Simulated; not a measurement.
Reactions of CH5BrSSi (`C[SiH](S)Br`).

Program: an electronic-structure code. Geometries: PBE0-D4/def2-TZVP. ΔE: electronic, gas phase. CBS: MP2 limit from def2 TZ/QZ plus the TZ coupled-cluster correction, frozen cores. This one scheme is used for every species, atoms too. For atomizations the MP2-based limit and the directly extrapolated one differ by several kJ/mol either way, and by 10 to 25 for some Ge, Se and Sn compounds, so smaller differences from it don't rank the levels. Functionals use def2-TZVPP. No spin–orbit coupling; open shells (•) take unrestricted orbitals. Spin–orbit coupling would lower the free atoms: a little for C, S, Si; clearly for Br. Bonds to Br, Ge, Zn are less sure, by a few kJ/mol each and by 10 to 20 or more in all where they break to atoms, as the def2 sets lack core-valence functions. Scalar relativity is left out up to krypton. One conformer a species, not always the lowest. Close contacts that the SMILES don't draw, and that count in the energies: Al···S 2.63 Å in `C[SiH](S)[AlH][OH]`.

```csv
reaction,r2SCAN-D4 (kcal/mol),ωB97M-V (kcal/mol),CCSD(T)/CBS(def2) (kcal/mol)
`C[SiH](S)Br` + `[OH][AlH][Zn][F]` → `C[SiH](S)[AlH][OH]` + `[F][Zn][Br]`,4.8,6.8,4.3
`C[SiH](S)Br` → Br• + C• + 5 H• + S• + Si•,720.2,719.0,719.2
`C[SiH](S)Br` → CH₄ + `S[Si]Br`,33.1,30.5,32.0
`C[SiH](S)Br` → HBr + `C[Si]S`,67.2,63.6,65.0
`C[SiH](S)Br` → `CBr` + `[SiH]S`,81.1,77.1,78.5
`C[SiH](S)Br` + HCl → `C[SiH](Cl)Br` + H₂S,-9.2,-9.7,-9.2
`C[SiH](S)Br` + `CO[SiH](C)O` → `C[SiH](C)Br` + `CO[SiH](O)S`,-0.9,-1.0,-1.0
`C[SiH](S)Br` + H–F → `C[SiH](F)Br` + H₂S,-19.7,-20.0,-18.5
`C[SiH](S)Br` + `CCl` → `C[SiH](S)CCl` + HBr,25.2,24.6,25.0
`C[SiH](S)Br` + `[SiH3][O][GeH2][Cl]` → `C[SiH](Cl)Br` + `[SiH3][O][GeH2][SH]`,-2.9,-2.9,-3.0
```

Largest T1 diagnostic: 0.016, for `[SiH]S`.

Wall times of runs on species here (2 to 13 atoms): PBE0-D4/def2-TZVPP single point (22 runs), 0.15 to 13 s each on 2 to 4 threads, plus one NVIDIA H100 GPU for one of the runs; PBE0-D4/def2-TZVP vibrational analysis (17 runs), 1.2 s to 2.2 min each on 2 to 4 threads. They ran on various AMD EPYC, Arm Neoverse and Intel Xeon processors (where recorded). Some hosts and some GPUs were shared with other jobs. The program was a development build.
